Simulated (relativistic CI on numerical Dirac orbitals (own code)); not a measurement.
Computed by Dirac-Coulomb-Breit CI, orbitals from a KLI potential per configuration, QED by a radiative potential, unscaled Slater integrals (own radial code, finite nucleus).

Configurations in the expansion (outside the closed core [Kr] 4d10): 4f14 5s2 5p6 5d7, 4f14 5s2 5p6 5d6 5f, 4f14 5s2 5p5 5d8, 4f14 5s2 5p6 5d6 6s, 4f14 5s2 5p6 5d6 5g, 4f14 5s2 5p5 5d7 5f, 4f14 5s 5p6 5d8, 4f14 5s2 5p6 5d5 5f 6s, 4f14 5s2 5p6 5d6 6p, 4f14 5s2 5p5 5d7 5g, 4f14 5s 5p6 5d7 5f, 4f14 5s2 5p6 5d5 6s 6p, 4f14 5s2 5p6 5d6 6d, 4f14 5s2 5p5 5d7 6s, 4f14 5s2 5p6 5d6 7s, 4f14 5s 5p6 5d7 6s, 4f13 5s2 5p6 5d8, 4f14 5s2 5p6 5d5 6s2, 4f14 5s2 5p6 5d4 5f 6s2, 4f14 5s2 5p6 5d4 5g 6s2, 4f14 5s2 5p5 5d5 5f 6s2, 4f14 5p6 5d9, 4f14 5p5 5d10, 4f14 5p5 5d9 5f. Double excitations out of closed p, d and f shells are left out; levels of such configurations are missing from the list, as are those of other unlisted configurations, and high levels can miss mixing partners. These lack a partner that the ground configuration has and come out too high: 4f14 5s2 5p5 5d7 5g, 4f14 5s2 5p5 5d7 6s, 4f13 5s2 5p6 5d8.

At this charge energies of transitions that change n are usually good to better than 1 %, and those within a shell (Δn = 0) to a few per cent. Terms inside the open d or f shell come out 10 to 20 % too wide with unscaled integrals.

Outline of the computed level scheme of Hs XXXIV. Lowest level of each configuration: 4f14 5s2 5p6 5d7 4F_9/2 at 0.000 eV; 4f14 5s2 5p5 5d8 4G°_11/2 at 183.812 eV; 4f14 5s2 5p6 5d6 5f 4F°_7/2 at 186.216 eV.

Some strong electric-dipole decays among the lowest 45 levels: 4f14 5s2 5p6 5d6 5f 4F°_7/2 → 4f14 5s2 5p6 5d7 4F_9/2 (1.9e+11 s⁻¹); 4f14 5s2 5p6 5d6 5f 4F°_7/2 → 4f14 5s2 5p6 5d7 4F_9/2 (5.4e+10 s⁻¹); 4f14 5s2 5p5 5d8 2D°_5/2 → 4f14 5s2 5p6 5d7 2D_5/2 (4.0e+10 s⁻¹); 4f14 5s2 5p5 5d8 2P°_3/2 → 4f14 5s2 5p6 5d7 2P_3/2 (3.4e+10 s⁻¹); 4f14 5s2 5p6 5d6 5f 2D°_3/2 → 4f14 5s2 5p6 5d7 2D_5/2 (2.6e+10 s⁻¹); 4f14 5s2 5p5 5d8 2P°_1/2 → 4f14 5s2 5p6 5d7 2P_3/2 (2.3e+10 s⁻¹); 4f14 5s2 5p6 5d6 5f 2H°_9/2 → 4f14 5s2 5p6 5d7 4F_9/2 (2.3e+10 s⁻¹); 4f14 5s2 5p6 5d6 5f 2F°_5/2 → 4f14 5s2 5p6 5d7 2P_3/2 (2.2e+10 s⁻¹).

LS names give the leading component of a level, which can be under half, so a name can repeat, a term be missing and a line seem to break the LS rules.

The run behind this took 11 s (wall time) on one thread of Arm Neoverse V2. The host was shared with other jobs, which can slow a run.
